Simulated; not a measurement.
Ge II, configuration [Ar] 3d10 4s2 4p1. Method: scalar-relativistic Kohn-Sham, BLYP, spin-unpolarised, spherical densities, point nucleus; computed with a radial shooting solver on a logarithmic mesh with Libxc functionals.

Radial electron density D(r) = 4 pi r^2 rho(r):

```
   r/bohr * D(r) (the largest magnitude, 45, reaches the edge; | marks zero)
 0.002063 | *
 0.002708 | *
 0.003583 |   *
 0.004703 |     *
 0.006173 |         *
 0.008103 |              *
  0.01064 |                    *
  0.01407 |                             *
  0.01847 |                                     *
  0.02425 |                                            *
  0.03182 |                                               *
  0.04177 |                                             *
  0.05483 |                                        *
  0.07255 |                                      *
  0.09523 |                                           *
    0.125 |                                                     *
   0.1641 |                                                      *
   0.2153 |                                          *
   0.2849 |                             *
    0.374 |                            *
   0.4909 |                                  *
   0.6444 |                              *
   0.8458 |                  *
    1.119 |       *
    1.469 |   *
    1.928 | *
    2.531 |*
    3.322 |*
    4.395 *
    5.769 *
    7.572 *
```

D(r) has 3 maxima, at r = 0.0329, 0.148, 0.515 bohr, and minima at 0.0697, 0.326 bohr, inside which lie 2.09, 10.97 electrons.

Time and hardware: the calculation behind this needed 0.16 s of wall time on one thread (processor not recorded).
